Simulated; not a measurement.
Reactions of `[CH3][GeH2][CH]=N`.

Calculated with an electronic-structure code (gas phase, PBE0-D4/def2-TZVP geometries, no zero-point term in ΔE). CCSD(T)/CBS adds triple-zeta CCSD(T) − MP2 to the extrapolated MP2 energy (def2 sets, frozen cores). This one scheme is used for every species. DFT in def2-TZVPP. def2 core potentials past Kr. For Br, Ga, Ge, Se, Te outer-core shells are correlated without core-valence functions, which leaves a few kJ/mol of doubt a bond. Scalar relativity is left out up to krypton. One conformer a species, not always the lowest.

```tsv
reaction	CCSD/CBS(def2) (kJ/mol)	r2SCAN-D4 (kJ/mol)	MP2/CBS(def2) (kJ/mol)	CCSD(T)/CBS(def2) (kJ/mol)
`[CH3][GeH2][CH]=N` + H₂ → `[CH3][GeH3]` + `C=N`	-42	-34	-30	-36
`[CH3][GeH2][CH]=N` + `BO[CH2][AlH2]` → `[CH3][GeH2][CH2][AlH2]` + `BOC=N`	-94	-104	-104	-96
`[CH3][GeH2][CH]=N` + HBr → `[CH3][GeH2][Br]` + `C=N`	-109	-106	-110	-105
`[CH3][GeH2][CH]=N` + `O=CO` → `[CH3][GeH2][O]C=O` + `C=N`	-63	-60	-63	-62
`[CH3][GeH2][CH]=N` + `CC(O)(F)S` → `[CH3][GeH2][SH]` + `CC(O)(F)C=N`	-101	-99	-100	-98
`[CH3][GeH2][CH]=N` + `NCOC=[Se]` → `[CH3][GeH2][CH]=[Se]` + `N=COCN`	15	27	15	17
`[CH3][GeH2][CH]=N` + `[SiH3][TeH]` → `N=C[Te][SiH3]` + `[CH3][GeH3]`	7	-7	-4	2
`[CH3][GeH2][CH]=N` + `NCS` → `N=CNCS` + `[CH3][GeH3]`	-47	-66	-54	-48
`[CH3][GeH2][CH]=N` + `[BH2][GaH][CH3]` → `[BH2][GaH][GeH2][CH3]` + `CC=N`	-48	-53	-43	-46
```

Largest T1 diagnostic: 0.016, for `O=CO`.

Wall times of runs on species here (2 to 13 atoms): PBE0-D4/def2-TZVPP single point (24 runs), 0.05 to 7.5 s each on 2 to 4 threads; PBE0-D4/def2-TZVP vibrational analysis (15 runs), 0.15 s to 3.5 min each on 2 to 4 threads, plus one NVIDIA H100 GPU for one of the runs. They ran on various AMD EPYC, Arm Neoverse and Intel Xeon processors (where recorded). Some hosts and some GPUs were shared, so the times are rough. The program was a development build.
